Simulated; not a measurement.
The numbers below are computed, except where a source is named.
Kinetic energies: the exact non-interacting value of the Kohn-Sham orbitals and orbital-free approximations, as 100 (|E| - |E exact|)/|E exact|, negative where the magnitude is too small. Species: Pt37+ [Kr] 4d5; Pb2+ [Hg]; Cm3+ [Rn] 5f7; Rb+ [Kr]; Os8+ [Xe] 4f14. Level of theory: non-relativistic Kohn-Sham, PBE, spin-polarised, spherical densities, point nucleus (a radial shooting solver on a logarithmic mesh with Libxc functionals). Every spin shell is full or empty, so the densities are truly spherical. Functionals are evaluated on that one density, not self-consistently.

functional,Pt37+,Pb2+,Cm3+,Rb+,Os8+
exact (hartree),16526.3,19522.5,28390.5,2937.97,16275.3
Thomas-Fermi,-4.98,-4.57,-4.34,-5.81,-4.73
von Weizsacker,-62.12,-64.89,-66.70,-54.07,-63.90
TF + vW,+32.90,+30.54,+28.96,+40.12,+31.37
TF + vW/9,-0.77,-0.67,-0.64,-0.71,-0.72
TF + vW/5,+2.60,+2.45,+2.32,+3.37,+2.49
LC94,-0.06,+0.03,+0.04,+0.05,-0.01
APBEK,-0.02,+0.05,+0.06,+0.13,+0.02
revAPBEK,+0.13,+0.19,+0.19,+0.34,+0.16
Perdew 92,-0.76,-0.67,-0.63,-0.70,-0.71
Thakkar,-0.79,-0.78,-0.81,-0.48,-0.79
Pearson,-0.98,-0.82,-0.77,-1.04,-0.88
LKT,+17.17,+15.77,+14.88,+21.56,+16.24
DePristo-Kress,-0.25,-0.19,-0.19,-0.06,-0.22
Ernzerhof,-0.51,-0.47,-0.45,-0.37,-0.50

Timing: 5 timed runs behind this took 0.25 to 0.46 s of wall time each (median 0.37 s), on one thread (processor not recorded).
